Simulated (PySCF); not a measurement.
C3H2F2O, SMILES C1C(F)=C(O1)F. Geometry optimised at PBE-D3(BJ)/def2-SVP.

Problem. Give the equilibrium geometry at PBE-D3(BJ)/def2-SVP (PySCF confirms it by a frequency run) as a Z-matrix, and its point group. (An estimate is asked for; the answer gives what the named calculation found.)

Solution. point group Cs.
```
C
F 1 1.3289
C 1 1.3505 2 138.69
F 3 1.3103 1 141.02 2 0.00
O 3 1.3814 4 120.23 1 180.00
C 5 1.4828 3 86.77 4 180.00
H 6 1.1087 5 109.78 3 118.55
H 6 1.1087 7 111.50 5 -121.88
```
